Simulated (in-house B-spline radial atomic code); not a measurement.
Checks on a self-consistent run for Rn4+, [Xe] 4f14 (5d3/2)3 (5d5/2)6 6s2 (6p3/2)2 (6g7/2)1. Method: Dirac-Hartree-Fock, average of the jj configuration, Fermi nucleus of rms radius 5.6915 fm. Calculated with a B-spline radial code for spherical atoms.

| orbital | q | ε (Eh) | <1/r> | <r²> | small-component weight |
| --- | --- | --- | --- | --- | --- |
| 1s1/2 | 2 | -3643.42885 | 109.17 | 0.00031531 | 0.10894 |
| 2s1/2 | 2 | -671.11111 | 27.2409 | 0.00469403 | 0.025369 |
| 2p1/2 | 2 | -644.63761 | 27.1499 | 0.00328661 | 0.02544 |
| 2p3/2 | 4 | -543.41934 | 21.072 | 0.00445746 | 0.022064 |
| 3s1/2 | 2 | -169.12707 | 9.9804 | 0.0303013 | 0.0086304 |
| 3p1/2 | 2 | -157.18739 | 9.87618 | 0.027477 | 0.0085642 |
| 3p3/2 | 4 | -134.02744 | 8.28624 | 0.0336719 | 0.0075923 |
| 3d3/2 | 4 | -114.85874 | 8.16756 | 0.0255893 | 0.0074468 |
| 3d5/2 | 6 | -110.05945 | 7.82577 | 0.0272552 | 0.0071914 |
| 4s1/2 | 2 | -43.59424 | 4.24243 | 0.143244 | 0.0030128 |
| 4p1/2 | 2 | -38.28814 | 4.12954 | 0.144607 | 0.0029126 |
| 4p3/2 | 4 | -32.40016 | 3.60405 | 0.172764 | 0.0025697 |
| 4d3/2 | 4 | -23.81170 | 3.40627 | 0.176835 | 0.0023525 |
| 4d5/2 | 6 | -22.71971 | 3.29088 | 0.185932 | 0.0022635 |
| 4f5/2 | 6 | -11.46435 | 2.97926 | 0.191412 | 0.0019007 |
| 4f7/2 | 8 | -11.20600 | 2.93332 | 0.196946 | 0.0018611 |
| 5s1/2 | 2 | -10.61883 | 1.79966 | 0.665509 | 0.00085391 |
| 5p1/2 | 2 | -8.54167 | 1.68736 | 0.742387 | 0.00077122 |
| 5p3/2 | 4 | -7.36582 | 1.50144 | 0.887972 | 0.0006629 |
| 5d3/2 | 3 | -4.32843 | 1.28217 | 1.18875 | 0.00050538 |
| 5d5/2 | 6 | -4.16483 | 1.23344 | 1.26645 | 0.00047281 |
| 6s1/2 | 2 | -2.85257 | 0.765847 | 3.24798 | 0.00020694 |
| 6p3/2 | 2 | -2.09485 | 0.625684 | 4.64552 | 0.00014818 |
| 6g7/2 | 1 | -0.35211 | 0.14543 | 83.1662 | 1.0183e-05 |

Electron-electron repulsion V_ee = 8394.8068 hartree.

Question: What total energy follows from the eigenvalues?

Answer: The eigenvalues count the repulsion twice, so E = Σqε - V_ee = -15199.933 - 8394.807 = -23594.740 hartree; the run printed -23594.740.

Question: Does the Dirac virial theorem hold?

Answer: For a point nucleus E = -2c²Σq·w, with w the small-component weight. Here Σq·w = 0.62784 and c = 137.0360, so the ratio E/(-2c²Σq·w) is 1.000607; the finite nucleus accounts for the departure from 1.

Question: What diamagnetic shielding (Lamb formula) and susceptibility (Langevin formula) do the radii give?

Answer: σ = (α²/3)Σq<1/r> = 696.921/(3·137.036²) = 12371 ppm, and χ = -0.79199×10⁻⁶·Σq<r²> = -97.3×10⁻⁶ cm³/mol with Σq<r²> = 122.85 bohr². Both are non-relativistic formulas without the paramagnetism of open shells; for so heavy an element the full relativistic shielding is larger by tens of per cent and can be twice as large.

The run behind this took 1.7 s of wall time on one thread (processor not recorded).
